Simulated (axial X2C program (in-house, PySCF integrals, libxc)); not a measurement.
# Worked dissociation energy of MgAt: PBE0, spin-free

Computed with an axial X2C code built on PySCF integrals. Spin-free means the one-electron spin-free X2C Hamiltonian. Basis: At dyall-v3z [12s14p10d5f], Mg dyall-v3z [9s8p5d3f] (cores contracted in-house); Gaussian nuclei, density fitting, unrestricted open shells. Masses: At 209.987 u, Mg 23.985 u.

Molecular state: M_S = 1/2, Λ = 0 (beyond evenly filled blocks: σα).

| Item | Value |
| --- | --- |
| E(At) (2M_S = 1, M_L = 0) | -22873.661547 hartree |
| E(Mg) (2M_S = 0, M_L = 0) | -200.280670 hartree |
| E(MgAt) at Re | -23074.018161 hartree |
| ωe | 283.9 cm⁻¹ |
| ωexe | 1.02 cm⁻¹ |

Question: Work out De and D0.

Answer: De = -22873.661547 + (-200.280670) − (-23074.018161) = 0.07594 hartree = 2.067 eV. The zero-point energy is ωe/2 − ωexe/4 = 142 cm⁻¹ = 0.018 eV, so D0 = 2.049 eV.

Occupations by symmetry block were frozen at the best pattern of an incomplete PBE0 search. Dissociation energies refer to the lowest single-determinant-based atoms at the same level and basis. Spin–orbit coupling changes these values markedly for this molecule (Re by over 0.02 Å or De by over 0.25 eV), so the spin-free numbers are a model. Spin-free De lacks the spin–orbit lowering of the heavy p-block atom, a tenth of an eV or more for 4p and 5p, up to an eV for 6p and one to two eV for 7p atoms, less what an open-shell molecule gains itself.

Each atomic determinant is the lowest at this level and need not be a pure term. Totals compare only within one Hamiltonian and basis.

Time and hardware: the run behind this (2 atoms in its input) needed 10 s on one thread (processor not recorded).
